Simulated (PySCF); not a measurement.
Where the electron goes

Species: C₄H₆FNO₂S.
Structure used (GFN2-xTB), in Å, numbered top down from 1:
```
atom  x, y, z in Å
C1    -2.0789    0.2035   -0.4203
S2    -0.8989    0.5443    0.9049
O3    -1.4751    0.1374    2.1525
O4    -0.4187    1.8922    0.7848
C5     0.5375   -0.5596    0.5777
C6     1.3788    0.0616   -0.5195
F7     0.7291   -0.0811   -1.7318
C8     2.6922   -0.5570   -0.6026
N9     3.7162   -1.0569   -0.6621
H10   -2.9061    0.8903   -0.2906
H11   -2.4163   -0.8186   -0.3125
H12   -1.5966    0.3693   -1.3740
H13    0.1636   -1.5419    0.3003
H14    1.0900   -0.6192    1.5121
H15    1.4785    1.1437   -0.3409
```

Computed, not measured: PySCF, TDDFT PBE0/def2-SVPD, vertical, gas phase, core orbitals frozen in the response.

Kohn–Sham orbitals with the atoms that hold most of them (Löwdin shares over 4%, at most four atoms; ? is withheld):

```tsv
orbital	ε (eV)	atoms
LUMO+2	0.19	S2 19%, C8 14%, C5 11%, N9 11%
LUMO+1	-0.16	N9 22%, C8 19%, S2 11%, C6 10%
LUMO	-0.85	?
HOMO	?	?
HOMO-1	-9.37	O3 46%, O4 39%, S2 6%
HOMO-2	-9.95	O4 46%, O3 35%, S2 10%
HOMO-3	-10.17	O4 25%, O3 25%, N9 13%, S2 11%
```

Task: Give the leading atoms of the LUMO.

Result: N9 (bonded to C) 30%; C8 (bonded to C and N) 26%; C6 (bonded to 2 C, F and H) 15%; F7 (bonded to C) 12%. By element: carbon 41% or more, nitrogen 30%, fluorine 12%.

Task: Give the leading atoms of the HOMO.

Result: O3 (bonded to S) 31%; O4 (bonded to S) 21%; C5 (bonded to C, S and 2 H) 14%; S2 (bonded to 2 C and 2 O) 12%. By element: oxygen 52%, carbon 14% or more, sulfur 12%.

Task: What is the HOMO energy, and the HOMO–LUMO gap?

Result: ε(HOMO) = -9.04 eV; the gap is 8.19 eV (0.3011 hartree).

Task: How does S1 compare with the orbital gap of 8.19 eV?

Result: S1 is at 7.04 eV (f = 0.015), 1.15 eV below the gap, made of HOMO→LUMO (74%), HOMO-4→LUMO (11%), HOMO-3→LUMO (11%). Without the coupling terms of the response equations the lowest excitation would equal the gap.

Task: Give energy, strength and leading configuration of S1, S3 and S4, and follow the Löwdin shares of the leading atoms from the occupied to the empty orbital.

Result: 
- S1 (7.04 eV, f 0.015), HOMO→LUMO (74%): O3 31% → at most 13%, O4 21% → at most 13%, N9 at most 13% → 30%, C8 at most 13% → 26%
- S3 (7.60 eV, f 0.0018), HOMO-1→LUMO (82%): O3 46% → at most 13%, O4 39% → at most 13%, N9 at most 4% → 30%, C8 at most 4% → 26%
- S4 (7.83 eV, f 0.134), HOMO→LUMO+1 (80%): O3 31% → at most 10%, O4 21% → at most 10%, N9 at most 13% → 22%, C8 at most 13% → 19%

Cost: about 2.1 min of CPU time on one thread; the machine was shared, so the figure is rough.

One conformer stands for the species.
